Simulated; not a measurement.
Results of a calculation; reference values are marked as such.
All-electron atom: Cm III in [Rn] 5f6 7s2 (not the ground configuration). Code: a radial shooting solver on a logarithmic mesh with Libxc functionals. Model: Dirac Kohn-Sham, PBEsol, spin-unpolarised, spherical densities, finite nucleus; open shells are shared between the two j in proportion to 2j + 1; Fermi nuclear charge, rms radius 5.8153 fm.

Normalised radial functions P(r) = r R(r) (large component), r in bohr:

r	6p1/2
0.002134	0.0289
0.003394	0.0453
0.005441	0.0723
0.008654	0.1122
0.01387	0.1624
0.02224	0.1922
0.03537	0.1303
0.05671	-0.0833
0.09019	-0.2642
0.1446	0.0021
0.23	0.3689
0.3687	-0.1749
0.5911	-0.4577
0.9401	0.5813
1.507	0.9400
2.397	0.3548
3.843	0.0358
6.112	0.0006
9.798	0.0000

6p1/2: eigenvalue -55.414 eV, 4 radial nodes at r = 0.0486, 0.144, 0.334, 0.747 bohr, <r> = 1.47 bohr, 90 % of the charge inside 2.10 bohr.

Timing: the run behind this took 0.22 s of wall time on one thread (processor not recorded).
